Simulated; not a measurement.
Initial-state core-level shifts of neutral dubnium when its valence configuration changes from [Rn] 5f14 6d3 7s2. Calculated with a radial shooting solver on a logarithmic mesh with Libxc functionals: Dirac Kohn-Sham, PBE, spin-unpolarised, spherical densities, finite nucleus; open shells are shared between the two j in proportion to 2j + 1; Fermi nuclear charge, rms radius 5.96 fm (estimated from 0.836 A^(1/3) + 0.57 fm). Shifts are changes of the shell-averaged eigenvalues in eV (positive: less bound); the change of the density at the nucleus, which sets a Mossbauer isomer shift, is in e/bohr^3, on a base of 1.878e+07.

valence                    2p       4f       5p       6p  density at nucleus
5f13 6d4 7s2           -6.726   -7.189   -6.677   -2.800                +492
5f13 6d3 7s2 7p1       -9.936  -10.381   -9.873   -5.849                +681
5f13 6d3.5 7s2 7p0.5   -8.316   -8.772   -8.262   -4.321                +584
5f14 6d2 7s2 7p1       -2.977   -2.961   -2.970   -2.857                +171
5f12 6d3 7s2 7p2      -20.557  -21.455  -20.307  -11.903               +1426
5f14 6d4 7s1           +0.865   +0.855   +0.866   +0.805                -616
5f14 6d3 7p2           -3.411   -3.415   -3.414   -3.371               -1122
5f13.5 6d3 7s2 7p0.5   -4.864   -5.085   -4.847   -2.882                +332
5f14 6d4 7p1           -0.757   -0.771   -0.759   -0.816               -1162

Run times: 10 timed runs behind this took 0.29 to 0.31 s of wall time each (median 0.3 s), on one thread (processor not recorded).
